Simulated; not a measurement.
Reactions of C$_{3}$H$_{7}$ClSi, SMILES `CC(Cl)=C[SiH3]`.

Isolated molecules relaxed with PBE0-D4/def2-TZVP; ΔE leaves out vibrations. CCSD(T)/CBS is the MP2 limit (def2-TZVPP, def2-QZVPP) plus CCSD(T) − MP2 in def2-TZVPP, frozen cores. This one scheme is used for every species, atoms too. For atomizations the MP2-based limit and the directly extrapolated one differ by several kJ/mol either way, and by 10 to 25 for some Ge, Se and Sn compounds, so smaller differences from it don't rank the levels. Double bonds are as drawn, so ΔE can hold a change between cis and trans. Functionals use def2-TZVPP. No spin–orbit coupling; open shells (•) take unrestricted orbitals. Spin–orbit coupling would lower the free atoms: a little for C, Cl, Si. Elements past krypton have def2 core potentials. Bonds to Br, Ga, In are less sure, by a few kJ/mol each and by 10 to 20 or more in all where they break to atoms, as the def2 sets lack core-valence functions. Scalar relativity is left out up to krypton. Each species was taken in one conformer, which may not be the lowest.

| reaction | CCSD/CBS(def2) (kJ/mol) | ωB97X-V (kJ/mol) | HF/CBS(def2) (kJ/mol) | PBE-D4 (kJ/mol) | CCSD(T)/CBS(def2) (kJ/mol) |
| --- | --- | --- | --- | --- | --- |
| `C/C(Cl)=C\[SiH3]` + `[AlH3]` → `C/[C]([AlH2])=C\[SiH3]` + HCl | -47 | -39 | -42 | -40 | -46 |
| `C/C(Cl)=C\[SiH3]` + H₂ → `C=C(C)Cl` + SiH₄ | -26 | -24 | -50 | -15 | -20 |
| `C/C(Cl)=C\[SiH3]` → 3 C• + Cl• + 7 H• + Si• | 4339 | 4417 | 3298 | 4484 | 4403 |
| `C/C(Cl)=C\[SiH3]` + H–F → `F/C(Cl)=C\[SiH3]` + CH₄ | 48 | 29 | 27 | 29 | 49 |
| `C/C(Cl)=C\[SiH3]` + `F[BH][AlH2]` → `C[B](F)[AlH2]` + `[SiH3]/C=C/Cl` | -42 | -42 | -44 | -45 | -41 |
| `C/C(Cl)=C\[SiH3]` → `[SiH3]/C=C/Cl` + `[CH2]` (triplet) | 438 | 460 | 296 | 458 | 450 |
| `C/C(Cl)=C\[SiH3]` + `[OH][In]([OH])[OH]` → `[OH][In]([OH])[O][SiH3]` + `C=C(C)Cl` | -105 | -99 | -128 | -80 | -101 |
| `C/C(Cl)=C\[SiH3]` + `[AlH3]` → `C/C(Cl)=[CH]\[AlH2]` + SiH₄ | -21 | -20 | -21 | -24 | -22 |
| `C/C(Cl)=C\[SiH3]` + `OC(O)F` → `COC(O)F` + `[SiH3]/C=C/Cl` | 57 | 53 | 41 | 58 | 59 |
| `C/C(Cl)=C\[SiH3]` + `[OH][GaH][Br]` → `[SiH3][O][GaH][Br]` + `C=C(C)Cl` | -103 | -98 | -126 | -80 | -98 |

Largest T1 diagnostic: 0.017, for `[OH][In]([OH])[OH]`.

Wall-clock times of runs on species here (2 to 14 atoms): PBE-D4/def2-TZVPP single point (21 runs), 0.1 to 3.4 s each on 2 to 4 threads; CCSD(T)/def2-QZVPP single point (8 runs), 0.15 to 14 s each on 2 threads, plus one NVIDIA H100 GPU for one of the runs; MP2/def2-QZVPP single point (13 runs), 6 to 30 s each on 2 to 4 threads; PBE0-D4/def2-TZVP vibrational analysis (18 runs), 0.15 s to 4.6 min each on 2 to 4 threads. They ran on various AMD EPYC and Arm Neoverse processors (where recorded). Some hosts and some GPUs were shared, so the times are rough. The program was a development build.
